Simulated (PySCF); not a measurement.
Core levels of NbSe(OH)3 ([OH][Nb]([OH])([OH])=[Se], H3NbO3Se)

Geometry (Å), atoms numbered from 1 in this order:
```xyz
8

Nb    0.0164   -0.0056    0.0269
Se    0.1254    0.0423    2.3096
O     1.7392    0.2268   -0.6867
H     2.6078    0.3279   -0.2855
O    -1.0932    1.3766   -0.5920
H    -1.6111    2.0675   -0.1684
O    -0.6757   -1.6514   -0.5487
H    -0.9705   -2.4698   -0.1391
```

Calculated values (PySCF 2.14 with density-fitted X2C routines): core levels, PBE0/pcJ-1 (dyall-v2z on Nb, dyall-v2z on Se), no solvent, Gaussian nuclear model, PBE0-D3(BJ)/def2-SVP geometry.

Spinor energies are not binding energies: they lack relaxation and carry the functional's self-interaction error, while the splittings of deep shells compare well with spectra.

Question: List the spinor energies −ε of Nb1 between 25 eV and 9 keV with their spin–orbit splittings (2c X2C, spin–orbit coupling included (SNSO)).

Answer: 
| shell | −ε (eV) | splitting (eV) |
| --- | --- | --- |
| 2s | 2660.1 |  |
| 2p1/2 | 2439.1 | 95.56 |
| 2p3/2 | 2343.5 |  |
| 3s | 455.0 |  |
| 3p1/2 | 371.4 | 15.71 |
| 3p3/2 | 355.7 |  |
| 3d3/2 | 208.47 | 2.86 |
| 3d5/2 | 205.61 |  |
| 4s | 65.41 |  |
| 4p1/2 | 41.64 | 2.15 |
| 4p3/2 | 39.49 |  |

Question: List the spinor energies −ε of Se2 between 25 eV and 9 keV with their spin–orbit splittings (2c X2C, spin–orbit coupling included (SNSO)).

Answer: 
| shell | −ε (eV) | splitting (eV) |
| --- | --- | --- |
| 2s | 1626.5 |  |
| 2p1/2 | 1457.2 | 41.62 |
| 2p3/2 | 1415.6 |  |
| 3s | 221.07 |  |
| 3p1/2 | 162.80 | 5.96 |
| 3p3/2 | 156.83 |  |
| 3d3/2 | 56.41 | 0.89 |
| 3d5/2 | 55.52 |  |

Question: What binding energies does ΔSCF with one localised hole give?

Answer: 
| atom | line | binding energy (eV) | −ε less binding energy (eV) | partner line (eV) |
| --- | --- | --- | --- | --- |
| Nb1 | 3d5/2 | 212.09 | -6.48 | 3d3/2 214.95 |

−ε falls short of the binding energy where the functional's self-interaction lifts the orbital by more than relaxation lowers the ion. The partner line adds the orbital splitting. Absolute values are off by a few eV, shifts between compounds are better.

Cost: the PySCF run behind this (8 atoms in its input) needed 5.1 min on one thread of Arm Neoverse V2, with a peak memory of 1.6 GiB. The host was shared with other jobs, which can slow a run.
